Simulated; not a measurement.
Cost and result for the atomization energy of C₃H₅ClOSi (`C=C1C[Si]1(O)Cl`) (11 atoms, 11 bonds).

```xyz
11

C     0.130    1.995    0.145
C     0.032    0.690   -0.024
C     0.726   -0.329   -0.972
Si   -0.499   -1.009    0.195
O    -0.007   -1.969    1.413
Cl   -2.359   -1.563   -0.442
H     0.808    2.602   -0.452
H    -0.464    2.514    0.890
H     0.493   -0.225   -2.031
H     1.791   -0.478   -0.797
H    -0.652   -2.226    2.074
```

The species carries charge 0 and has multiplicity 1. The structure was optimised at the PBE0-D4/def2-TZVP level. It is one conformer, not always the lowest. Program: an electronic-structure code. All runs use 4 threads of an Arm Neoverse V1 on a shared host. Times are those of one run each, without the atoms' runs, and a repeat can differ threefold. Electronic energies, without spin–orbit coupling; frozen cores. CCSD(T)/CBS adds CCSD(T) − MP2 in def2-TZVPP to the MP2 limit, and its time is that of the two runs behind it. T1 = 0.011; the RHF reference is unstable towards UHF. B3LYP takes the VWN-RPA correlation (the form of Gaussian; ORCA's B3LYP/G).

CCSD(T)/CBS is a level of theory with its own doubt, some kJ/mol a heavy atom from the limit and from the frozen cores, so smaller differences don't rank the functionals.

```
                             level  functions  wall time
   PBE-D4/def2-TZVPP (with forces)        278      3.3 s
                PBE0-D4/def2-TZVPP        278      4.1 s
r2SCAN-D4/def2-TZVPP (with forces)        278      6.5 s
 B3LYP-D4/def2-TZVPP (with forces)        278        7 s
                 B2PLYP/def2-TZVPP        278        8 s
                ωB97X-V/def2-TZVPP        278       11 s
  ωB97M-V/def2-TZVPP (with forces)        278       16 s
                    MP2/def2-QZVPP        518       34 s
                CCSD(T)/def2-TZVPP        278    4.6 min
                 CCSD(T)/CBS(def2)          –    5.2 min
```

What atomization energy does each give, and how far from CCSD(T)/CBS? (Estimate.)

The program gave:
```csv
level,atomization (kcal/mol),difference from CCSD(T)/CBS,per bond
PBE-D4/def2-TZVPP (with forces),1092.1,29.0,2.6
PBE0-D4/def2-TZVPP,1070.3,7.2,0.7
r2SCAN-D4/def2-TZVPP (with forces),1070.3,7.2,0.7
B3LYP-D4/def2-TZVPP (with forces),1059.2,-3.9,-0.4
B2PLYP/def2-TZVPP,1050.3,-12.8,-1.2
ωB97X-V/def2-TZVPP,1064.9,1.8,0.2
ωB97M-V/def2-TZVPP (with forces),1067.6,4.5,0.4
MP2/def2-QZVPP,1079.6,16.5,1.5
CCSD(T)/def2-TZVPP,1033.0,-30.1,-2.7
CCSD(T)/CBS(def2),1063.1,0.0,0.0
```

From PBE to PBE0 (25 % exact exchange), in def2-TZVPP and without D4, the atomization energy moves by −20.8 kcal/mol: exact exchange takes away binding that semilocal exchange gives to molecules. In def2-TZVPP, CCSD(T) changes the Hartree–Fock value by +265.5 kcal/mol (the triples alone add +19.4 kcal/mol) and MP2 changes it by +294.3 kcal/mol; breaking electron pairs costs correlation energy, which Hartree–Fock lacks. The D4 term adds +10.8 kcal/mol with B3LYP and +5.7 kcal/mol with PBE0; it sums over pairs of atoms, weighted by their polarisabilities, and B3LYP, whose exchange is more repulsive, gets the larger term.
